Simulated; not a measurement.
Reactions of `O[SiH2][AlH][SnH3]`.

Gas-phase electronic energies from the program, PBE0-D4/def2-TZVP geometries. CBS: MP2 limit from def2 TZ/QZ plus the TZ coupled-cluster correction, frozen cores. This one scheme is used for every species. Double bonds are as drawn, so ΔE can hold a change between cis and trans. DFT in def2-TZVPP. B3LYP here is the variant with VWN-RPA as its local correlation; programs differ in this. def2 core potentials past Kr. For Ge, Sn outer-core shells are correlated without core-valence functions, which leaves a few kJ/mol of doubt a bond. Scalar relativity is left out up to krypton. Each species was taken in one conformer, which may not be the lowest.

| reaction | PBE0-D4 (eV) | PBE-D4 (eV) | r2SCAN-D4 (eV) | B3LYP-D4 (eV) |
| --- | --- | --- | --- | --- |
| `O[SiH2][AlH][SnH3]` + `FCC1=CC1` → `O[SiH2][AlH][F]` + `[SnH3][CH2]C1=CC1` | -2.08 | -2.05 | -2.19 | -2.21 |
| `O[SiH2][AlH][SnH3]` + `[SiH3]/N=C/Cl` → `O[SiH2][AlH][Cl]` + `[SiH3]/N=[CH]\[SnH3]` | -1.11 | -1.06 | -1.17 | -1.23 |
| `O[SiH2][AlH][SnH3]` + SiH₄ → `O[SiH2][AlH][SiH3]` + `[SnH4]` | 0.39 | 0.38 | 0.41 | 0.45 |
| `O[SiH2][AlH][SnH3]` + `O[SiH3]` → `[SiH3][O][SnH3]` + `O[SiH2][AlH2]` | 0.31 | 0.33 | 0.21 | 0.14 |
| `O[SiH2][AlH][SnH3]` + `OBO` → `OB[O][SnH3]` + `O[SiH2][AlH2]` | 0.37 | 0.37 | 0.26 | 0.20 |
| `O[SiH2][AlH][SnH3]` + `[SiH3][CH2][SnH3]` → `O[SiH2][CH2][SnH3]` + `[SiH3][AlH][SnH3]` | -0.23 | -0.21 | -0.24 | -0.22 |
| `O[SiH2][AlH][SnH3]` + NH₃ → `[NH2][AlH][SiH2]O` + `[SnH4]` | -0.42 | -0.41 | -0.53 | -0.54 |
| `O[SiH2][AlH][SnH3]` + `C[O][SnH3]` → `O[SiH2][O][SnH3]` + `[CH3][AlH][SnH3]` | -2.31 | -2.19 | -2.46 | -2.43 |
| `O[SiH2][AlH][SnH3]` + HCl → `O[SiH2][AlH][Cl]` + `[SnH4]` | -1.22 | -1.17 | -1.32 | -1.30 |
| `O[SiH2][AlH][SnH3]` + `S[SiH2][GeH3]` → `[SiH3][AlH][SnH3]` + `O[SiH](S)[GeH3]` | -0.19 | -0.19 | -0.21 | -0.19 |

(1) Give the CCSD(T)/CBS values in the same order. (Estimate.)

Largest T1 diagnostic: 0.015, for `[SiH3]/N=[CH]\[SnH3]`.

Answers

(1) The program gave: -2.32, -1.28, 0.49, 0.15, 0.20, -0.24, -0.47, -2.53, -1.24, -0.19 eV.

Wall times of runs on species here (2 to 13 atoms): PBE-D4/def2-TZVPP single point (26 runs), 0.25 to 6 s each on 2 to 4 threads, plus one NVIDIA H100 GPU for one of the runs; PBE0-D4/def2-TZVP vibrational analysis (19 runs), 1.5 s to 4.4 min each on 2 to 4 threads. They ran on various AMD EPYC, Arm Neoverse and Intel Xeon processors (where recorded). Some hosts and some GPUs were shared, so the times are rough. The program was a development build.
